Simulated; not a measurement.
Values are calculated unless marked as measured or tabulated.
Sr, 38 electrons, occupied as [Kr] 5s2 (the NIST ground configuration). Code: a radial shooting solver on a logarithmic mesh with Libxc functionals. Model: scalar-relativistic Kohn-Sham, PBEsol, spin-polarised, spherical densities, finite nucleus; Fermi nuclear charge, rms radius 4.224 fm.

Unscreened Slater integrals over Kohn-Sham orbitals (cm^-1). They are taken over the spin-up orbitals.

integral    value
F0(5s,5s)   45890
F0(5s,4p)   58193
G1(5s,4p)  3836.4
F0(5s,4s)   58894
G0(5s,4s)  2229.3
F0(5s,3d)   61829
G2(5s,3d)  1115.4
F0(4p,4p)  126360
F2(4p,4p)   66107
F0(4p,4s)  134900
G1(4p,4s)   90340
F0(4p,3d)  164800
F2(4p,3d)   35420
G1(4p,3d)   11486
G3(4p,3d)   10845
F0(4s,4s)  145630
F0(4s,3d)  185980
G2(4s,3d)   15358
F0(3d,3d)  402520
F2(3d,3d)  195360
F4(3d,3d)  123480

Run time: the calculation behind this took 0.12 s of wall time on one thread (processor not recorded).
